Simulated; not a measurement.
Reactions of AlBrH₄N₂ (`[NH2][Al]([NH2])[Br]`).

Computed with an electronic-structure code on PBE0-D4/def2-TZVP structures; ΔE is electronic, products minus reactants. CCSD(T)/CBS is the MP2 limit (def2-TZVPP, def2-QZVPP) plus CCSD(T) − MP2 in def2-TZVPP, frozen cores. This one scheme is used for every species. Functionals use def2-TZVPP. def2 core potentials past Kr. For Br, In, Sn outer-core shells are correlated without core-valence functions, which leaves a few kJ/mol of doubt a bond. Scalar relativity is left out up to krypton. One conformer a species, not always the lowest.

```json
{"reaction": "`[NH2][Al]([NH2])[Br]` + H₂ → `[NH2][AlH][Br]` + NH₃", "PBE0-D4 (kJ/mol)": "60", "ωB97M-V (kJ/mol)": "64", "r2SCAN-D4 (kJ/mol)": "68", "CCSD/CBS(def2) (kJ/mol)": "64"}
{"reaction": "`[NH2][Al]([NH2])[Br]` + `C#[C][SnH]([CH3])[F]` → `C#[C][Al]([NH2])[NH2]` + `[CH3][SnH]([F])[Br]`", "PBE0-D4 (kJ/mol)": "5", "ωB97M-V (kJ/mol)": "7", "r2SCAN-D4 (kJ/mol)": "2", "CCSD/CBS(def2) (kJ/mol)": "8"}
{"reaction": "`[NH2][Al]([NH2])[Br]` + HCl → `[NH2][Al]([NH2])[Cl]` + HBr", "PBE0-D4 (kJ/mol)": "1", "ωB97M-V (kJ/mol)": "-1", "r2SCAN-D4 (kJ/mol)": "-1", "CCSD/CBS(def2) (kJ/mol)": "1"}
{"reaction": "`[NH2][Al]([NH2])[Br]` + `[OH][Sn]([F])([F])[F]` → `[NH2][Al]([OH])[Br]` + `[NH2][Sn]([F])([F])[F]`", "PBE0-D4 (kJ/mol)": "-35", "ωB97M-V (kJ/mol)": "-36", "r2SCAN-D4 (kJ/mol)": "-34", "CCSD/CBS(def2) (kJ/mol)": "-37"}
{"reaction": "`[NH2][Al]([NH2])[Br]` + H–F → `[NH2][Al]([F])[Br]` + NH₃", "PBE0-D4 (kJ/mol)": "-91", "ωB97M-V (kJ/mol)": "-95", "r2SCAN-D4 (kJ/mol)": "-97", "CCSD/CBS(def2) (kJ/mol)": "-94"}
{"reaction": "`[NH2][Al]([NH2])[Br]` + `[OH][In]([F])[SH]` → `[NH2][Al]([NH2])[SH]` + `[OH][In]([F])[Br]`", "PBE0-D4 (kJ/mol)": "23", "ωB97M-V (kJ/mol)": "25", "r2SCAN-D4 (kJ/mol)": "24", "CCSD/CBS(def2) (kJ/mol)": "24"}
{"reaction": "`[NH2][Al]([NH2])[Br]` + HBr → `[NH2][Al]([Br])[Br]` + NH₃", "PBE0-D4 (kJ/mol)": "-78", "ωB97M-V (kJ/mol)": "-73", "r2SCAN-D4 (kJ/mol)": "-75", "CCSD/CBS(def2) (kJ/mol)": "-76"}
{"reaction": "`[NH2][Al]([NH2])[Br]` + NH₃ → `[NH2][Al]([NH2])[NH2]` + HBr", "PBE0-D4 (kJ/mol)": "94", "ωB97M-V (kJ/mol)": "90", "r2SCAN-D4 (kJ/mol)": "92", "CCSD/CBS(def2) (kJ/mol)": "90"}
{"reaction": "`[NH2][Al]([NH2])[Br]` + `OBCCl` → `[NH2][Al]([Cl])[Br]` + `NCBO`", "PBE0-D4 (kJ/mol)": "-60", "ωB97M-V (kJ/mol)": "-57", "r2SCAN-D4 (kJ/mol)": "-56", "CCSD/CBS(def2) (kJ/mol)": "-56"}
{"reaction": "`[NH2][Al]([NH2])[Br]` + `[Cl][SnH3]` → `[NH2][Al]([Cl])[Br]` + `[NH2][SnH3]`", "PBE0-D4 (kJ/mol)": "29", "ωB97M-V (kJ/mol)": "30", "r2SCAN-D4 (kJ/mol)": "29", "CCSD/CBS(def2) (kJ/mol)": "29"}
```

Question: Give the CCSD(T)/CBS values in the same order. (Estimate.)

Answer: The calculation gave: 66, 8, 1, -36, -93, 24, -76, 90, -55, 27 kJ/mol.

Largest T1 diagnostic: 0.016, for `[OH][In]([F])[SH]`.

Wall times of runs on species here (2 to 10 atoms): PBE0-D4/def2-TZVPP single point (25 runs), 0.05 to 13 s each on 2 to 4 threads; B97M-V/def2-TZVPP single point (23 runs), 0.15 to 20 s each on 2 to 4 threads; CCSD(T)/def2-QZVPP single point (7 runs), 0.15 to 15 s each on 2 threads, plus one NVIDIA H100 GPU for 2 of the runs; MP2/def2-QZVPP single point (18 runs), 4.4 to 46 s each on 2 to 4 threads; PBE0-D4/def2-TZVP relaxation (25 runs), 0.15 s to 2 min each on 2 to 4 threads; PBE0-D4/def2-TZVP vibrational analysis (23 runs), 0.15 s to 3.5 min each on 2 to 4 threads. They ran on various AMD EPYC and Arm Neoverse processors (where recorded). Some hosts and some GPUs were shared, and the program was a development build.
